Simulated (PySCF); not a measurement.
H₄BFGeO (SMILES O[B](F)[GeH3]), singlet, at a GFN2-xTB geometry; PySCF with PBE0/6-31G, IEF-PCM(acetonitrile).

Here is a job for PySCF.
```python
from pyscf import gto, scf, dft, solvent

mol = gto.Mole()
mol.atom = '''
    B     0.00235582   -0.84864215    0.56650365
    F    -0.93448244   -1.79367445    0.42627978
    Ge   -0.00471211    0.82744114   -0.55294535
    H     0.14486823    0.59458299   -2.02019955
    H    -1.26064623    1.63029694   -0.46867480
    H     1.08275781    1.78548186   -0.21106223
    O     0.95491723   -1.03287540    1.46693055
    H     0.94303284   -1.83919413    1.98970695
'''
mol.basis = '6-31g'
mol.verbose = 4
mol.build()

mf = dft.RKS(mol)
mf.xc = 'pbe0'
mf = mf.PCM()
mf.with_solvent.method = 'IEF-PCM'
mf.with_solvent.eps = 35.688
mf.with_solvent.r_probe = 0.5
mf.kernel()
mf.analyze()
```

It wrote (shortened):

```
PySCF version 2.14.0

[INPUT] verbose = 4
[INPUT] num. atoms = 8
[INPUT] num. electrons = 58
[INPUT] charge = 0
[INPUT] spin (= nelec alpha-beta = 2S) = 0
[INPUT] symmetry False subgroup None
[INPUT] Mole.unit = angstrom
[INPUT] Symbol           X                Y                Z      unit          X                Y                Z       unit  Magmom
[...]
nuclear repulsion = 247.862066362841
number of shells = 34
number of NR pGTOs = 172
number of NR cGTOs = 62
basis = 6-31g
ecp = {}

******** <class 'pyscf.solvent._attach_solvent.PCMRKS'> ********
method = PCMRKS
initial guess = minao
damping factor = 0
level_shift factor = 0
DIIS = <class 'pyscf.scf.diis.CDIIS'>
diis_start_cycle = 1
diis_space = 8
diis_damp = 0
SCF conv_tol = 1e-09
SCF conv_tol_grad = None
SCF max_cycles = 50
direct_scf = True
direct_scf_tol = 1e-13
XC library pyscf.dft.libxc version 7.1.2
    S. Lehtola, C. Steigemann, M. J. T. Oliveira, and M. A. L. Marques,  SoftwareX 7, 1–5 (2018)
XC functionals = pbe0
    C. Adamo and V. Barone,  J. Chem. Phys. 110, 6158 (1999)
    M. Ernzerhof and G. E. Scuseria,  J. Chem. Phys. 110, 5029 (1999)
radial grids:
    Treutler-Ahlrichs [JCP 102, 346 (1995); DOI:10.1063/1.469408] (M4) radial grids

becke partition: Becke, JCP 88, 2547 (1988); DOI:10.1063/1.454033
pruning grids: <function nwchem_prune>
grids dens level: 3
symmetrized grids: False
atomic radii adjust function: <function treutler_atomic_radii_adjust>
small_rho_cutoff = 0
******** <class 'pyscf.solvent.pcm.PCM'> (In testing) ********

WARN: PCM is an experimental feature. It is still in testing.
Features and APIs may be changed in the future.

lebedev_order = 29 (302 grids per sphere)
eps = 35.688
frozen = False
Set gradient conv threshold to 3.16228e-05
Initial guess from minao.
tot grids = 102264
PCM E_diel = -0.000255795240998301
Solvent Energy = -0.000255795240998301
init E= -2278.30100498918
[...]
PCM E_diel = -0.00496552820185248
Solvent Energy = -0.00496552820185248
cycle= 1 E= -2278.42874709765  delta_E= -0.128  |g|= 0.718  |ddm|=  2.6
[...]
PCM E_diel = -0.00417611273094583
Solvent Energy = -0.00417611273094583
cycle= 2 E= -2278.3297429756  delta_E= 0.099  |g|= 1.04  |ddm|= 1.07
[...]
PCM E_diel = -0.00356714501478058
Solvent Energy = -0.00356714501478058
cycle= 3 E= -2278.52385705384  delta_E= -0.194  |g|= 0.0598  |ddm|= 0.64
[...]
PCM E_diel = -0.00366044201953308
Solvent Energy = -0.00366044201953308
cycle= 4 E= -2278.52428954482  delta_E= -0.000432  |g|= 0.0415  |ddm|= 0.0688
[...]
PCM E_diel = -0.00366559408690482
Solvent Energy = -0.00366559408690482
cycle= 5 E= -2278.52457081203  delta_E= -0.000281  |g|= 0.00435  |ddm|= 0.0255
[...]
PCM E_diel = -0.00366548364946754
Solvent Energy = -0.00366548364946754
cycle= 6 E= -2278.52457594559  delta_E= -5.13e-06  |g|= 0.000929  |ddm|= 0.00607
[...]
PCM E_diel = -0.00366423745045805
Solvent Energy = -0.00366423745045805
cycle= 7 E= -2278.5245760905  delta_E= -1.45e-07  |g|= 0.000204  |ddm|= 0.000728
[...]
PCM E_diel = -0.00366423382276368
Solvent Energy = -0.00366423382276368
cycle= 8 E= -2278.52457609624  delta_E= -5.75e-09  |g|= 3.54e-05  |ddm|= 0.000187
[...]
PCM E_diel = -0.00366435382453964
Solvent Energy = -0.00366435382453964
cycle= 9 E= -2278.5245760965  delta_E= -2.54e-10  |g|= 5.4e-06  |ddm|= 5.38e-05
[...]
PCM E_diel = -0.00366435111014327
Solvent Energy = -0.00366435111014327
Extra cycle  E= -2278.5245760965  delta_E= -5.91e-12  |g|= 6.1e-06  |ddm|= 1.46e-05
converged SCF energy = -2278.5245760965
**** SCF Summaries ****
Total Energy =                       -2278.524576096504006
Nuclear Repulsion Energy =             247.862066362841261
One-electron Energy =                -3668.023327264136242
Two-electron Energy =                 1141.640349155901504
Two-electron Coulomb Energy =         1245.001235463794728
DFT Exchange-Correlation Energy =     -103.360886307893281
HOMO-LUMO gap [eV] =                     8.701843403074687
**** MO energy ****
[...]
 ** Mulliken pop on meta-lowdin orthogonal AOs  **
 ** Mulliken pop  **
 ** Mulliken atomic charges  **
charge of    0B =      0.29726
charge of    1F =     -0.26732
charge of    2Ge =      0.14965
charge of    3H =     -0.03462
charge of    4H =     -0.03529
charge of    5H =     -0.03788
charge of    6O =     -0.42797
charge of    7H =      0.35616
Dipole moment(X, Y, Z, Debye):  0.49274, -1.60443,  1.46209
```
